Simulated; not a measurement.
`BB[SiH2]O` + `CNBN` → `BNBNC` + `B[SiH2]O`  (cleavage of the B–B bond)

Gas-phase electronic energies from the program, PBE0-D4/def2-TZVP geometries. CBS: MP2 limit from def2 TZ/QZ plus the TZ coupled-cluster correction, frozen cores. DFT in def2-TZVPP. B3LYP here is the variant with VWN-RPA as its local correlation; programs differ in this. HSE06 is defined as in plane-wave codes. Each species was taken in one conformer, which may not be the lowest. Close contacts that the SMILES don't draw, and that count in the energies: H···B 1.34 Å in `BB[SiH2]O`.

Question: Is it downhill or uphill in electronic energy at CCSD(T)/CBS, and by how much? (Best estimate.)

Answer: The calculation gave: Downhill: ΔE = -20.8 kcal/mol.

Question: What do these levels give: LDA (SPW92), B3LYP-D4, r2SCANh-D4, HSE06-D4, CAM-B3LYP-D4, LC-ωPBE, HF/def2-SVP, MP2/def2-SVP, HF/def2-TZVPP, CCSD(T)/def2-TZVPP, HF/def2-QZVPP, MP2/CBS(def2)? (Best estimate.)

Answer: The calculation gave: LDA (SPW92) -7.3, B3LYP-D4 -24.4, r2SCANh-D4 -17.0, HSE06-D4 -16.6, CAM-B3LYP-D4 -25.0, LC-ωPBE -18.6, HF/def2-SVP -44.8, MP2/def2-SVP -26.6, HF/def2-TZVPP -41.4, CCSD(T)/def2-TZVPP -22.7, HF/def2-QZVPP -41.3, MP2/CBS(def2) -18.1 kcal/mol.

Largest T1 diagnostic among the species: 0.013.

In def2-TZVPP, CCSD(T) changes the Hartree–Fock value by +18.7 kcal/mol (the triples alone add +2.8 kcal/mol) and MP2 changes it by +21.4 kcal/mol. From r2SCAN to r2SCAN0 (25 % exact exchange), in def2-TZVPP and without D4, ΔE moves by −1.9 kcal/mol.

Wall times of runs on species here (8 to 13 atoms): LC-wPBE/def2-TZVPP single point (4 runs), 1.5 to 3.1 s each; CAM-B3LYP-D4/def2-TZVPP single point (4 runs), 1.8 to 3.8 s each; MP2/def2-QZVPP single point (4 runs), 10 to 29 s each; PBE0-D4/def2-TZVP vibrational analysis (4 runs), 49 s to 2.6 min each. They ran on 2 to 4 threads of various Arm Neoverse and Intel Xeon processors. The hosts were shared with other jobs. The program was a development build.
